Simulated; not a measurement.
Spin states of [ZnH2]+, started from a rough parent molecule geometry. Each multiplicity (2, 4) was relaxed separately, from its own PBE0/def2-TZVP geometry; that of the doublet:

```xyz
3

Zn     0.0029     0.0004    -0.0029
H      0.3034    -1.6250     0.1070
H     -0.3063     1.6245    -0.1039
```

Charge 1. Energies are electronic, without zero-point terms. Only these multiplicities were tried. The multiplicity alone is fixed; the spatial state is the one that the search reached.

Results with frozen-core CCSD(T)/def2-TZVP (unrestricted):

| state | ΔE (kcal/mol) | <S²> of the reference | point group | bonding | Hessian |
|---|---|---|---|---|---|
| doublet | 0.0 | 0.91 | C2v | same bonds, bent, 152° | minimum |
| quartet | 62.4 | 3.75 | C2v | separated Zn + H + H (closest contact Zn···H 3.6 Å, total charge +1) | shallow minimum of a very loose contact (lowest mode 39 cm⁻¹) |

- doublet: distances Zn1–H2 1.660 Å, Zn1–H3 1.660 Å; angles at Zn1 152°. This inserted H–Zn–H form is a local minimum, reached after displacing along an imaginary mode; the doublet Zn⁺···H₂ complex, which lies lower, was not computed, and ΔE is measured from the inserted form.
- quartet: Shortest distance (Å): Zn1···H2 3.62.

Frozen core orbitals: 5, fewer than the noble-gas cores hold.
doublet: <S²> of the reference determinant is 0.91 against 0.75 for a pure state.
quartet: Which piece holds the charge and spin is not read from the run.
quartet: Distances between the pieces and their soft modes are only loosely converged.
